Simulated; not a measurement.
A geometry relaxed with B3LYP-D3(BJ)/def2-TZVP, charge 0, multiplicity 2:

```xyz
4

F     -0.5993     1.1082    -0.0983
C     -0.0001    -0.0003     0.2980
F     -0.6599    -1.0730    -0.1008
F      1.2594    -0.0349    -0.0989
```

**Question.** Write the SMILES and the bond lengths and angles.

**Answer.** `F[C](F)F`
Bond lengths (Å): F1–C2 1.321, C2–F3 1.321, C2–F4 1.321. Bond angles (°): F1–C2–F3 111.4, F1–C2–F4 111.4, F3–C2–F4 111.4.
